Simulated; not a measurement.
Gas-phase electronic energies from the program, PBE0-D4/def2-TZVP geometries. CBS: MP2 limit from def2 TZ/QZ plus the TZ coupled-cluster correction, frozen cores. This one scheme is used for every species. DFT in def2-TZVPP. B3LYP here is the variant with VWN-RPA as its local correlation; programs differ in this. HSE06 is defined as in plane-wave codes. Each species was taken in one conformer, which may not be the lowest.

`CC[SiH](C)F` + H₂O → `C[SiH](O)F` + ethane  (formal hydrolysis of the Si–C bond)

Is it downhill or uphill in electronic energy at CCSD(T)/CBS, and by how much? (Estimate.)

The program gave: Downhill: ΔE = -27.2 kcal/mol.

What do these levels give: revPBE-D4, r2SCAN-D4, PBE0-D4, B3LYP-D4, PBE-QIDH, r2SCAN, HSE06, LC-ωPBE, RPA@PBE/def2-TZVPP, CCSD/def2-SVP, HF/def2-TZVPP, SCS-MP2/def2-QZVPP? (Estimate.)

Computed: revPBE-D4 -24.9, r2SCAN-D4 -28.5, PBE0-D4 -26.3, B3LYP-D4 -28.3, PBE-QIDH -28.0, r2SCAN -28.9, HSE06 -27.5, LC-ωPBE -28.0, RPA@PBE/def2-TZVPP -27.4, CCSD/def2-SVP -27.8, HF/def2-TZVPP -33.1, SCS-MP2/def2-QZVPP -28.7 kcal/mol.

Largest T1 diagnostic among the species: 0.011.

The D4 term adds +2.0 kcal/mol with B3LYP and +1.2 kcal/mol with PBE0; it sums over pairs of atoms, weighted by their polarisabilities, and B3LYP, whose exchange is more repulsive, gets the larger term. Leaving LDA and LC-ωPBE aside and taking each functional with its dispersion term where it has one, the values, not all of them listed here, spread over 5.0 kcal/mol, from B2PLYP to revPBE-D4. In def2-TZVPP, CCSD(T) changes the Hartree–Fock value by +5.2 kcal/mol (the triples alone add +0.6 kcal/mol) and MP2 changes it by +5.1 kcal/mol.

Wall-clock times of runs on species here (3 to 14 atoms): revPBE-D4/def2-TZVPP single point (4 runs), 0.2 to 2 s each on 2 to 4 threads; CCSD(T)/def2-SVP single point (4 runs), 0.15 to 3.1 s each on 2 to 4 threads; PBE0-D4/def2-TZVP relaxation (4 runs), 0.8 to 22 s each on 2 to 4 threads; CCSD(T)/def2-QZVPP single point (2 runs), 1.4 s to 4.8 min each on 2 threads. The processor was AMD EPYC 9R45 (where recorded). Some hosts were shared with other jobs. The program was a development build.
